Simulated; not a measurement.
The numbers below are computed, except where a source is named.
The mean radii <r> (bohr) of the occupied orbitals of an atom or ion are listed with their occupations. Code: a radial shooting solver on a logarithmic mesh with Libxc functionals. Model: non-relativistic Kohn-Sham, BP86, spin-polarised, spherical densities, point nucleus.

| orbital | occ. | <r> |
|---|---|---|
| 1s down | 1 | 0.01662 |
| 1s up | 1 | 0.01662 |
| 2s up | 1 | 0.06958 |
| 2s down | 1 | 0.06958 |
| 2p up | 3 | 0.05868 |
| 2p down | 3 | 0.05868 |
| 3s up | 1 | 0.1734 |
| 3s down | 1 | 0.1734 |
| 3p up | 3 | 0.1645 |
| 3p down | 3 | 0.1645 |
| 3d up | 5 | 0.1426 |
| 3d down | 5 | 0.1426 |
| 4s up | 1 | 0.3710 |
| 4s down | 1 | 0.3710 |
| 4p up | 3 | 0.3707 |
| 4p down | 3 | 0.3707 |
| 4d up | 5 | 0.3676 |
| 4d down | 5 | 0.3676 |
| 4f up | 7 | 0.3561 |
| 4f down | 7 | 0.3560 |
| 5s up | 1 | 0.7713 |
| 5s down | 1 | 0.7704 |
| 5p up | 3 | 0.8059 |
| 5p down | 3 | 0.8049 |
| 5d up | 5 | 0.9021 |
| 5d down | 5 | 0.9007 |
| 6s up | 1 | 1.719 |
| 6s down | 1 | 1.724 |
| 6p up | 3 | 1.936 |
| 6p down | 3 | 1.945 |
| 5f up | 2 | 1.370 |
| 6d up | 1 | 2.971 |
| 7s up | 1 | 4.642 |
| 7s down | 1 | 4.813 |

Name the element and its charge. Open shells, if any, are filled with parallel spins first.

Answer. Z = 91, protactinium, charge 0: Pa in [Rn] 5f2 6d1 7s2. The 1s radius gives Z: for a bare nucleus <r> = 1.5/Z, 0.01648 bohr for Z = 91, and screening makes it slightly larger (0.01662 here). The occupations add up to 91, and the charge is Z minus that.

The run behind this needed 0.28 s on one thread (processor not recorded).
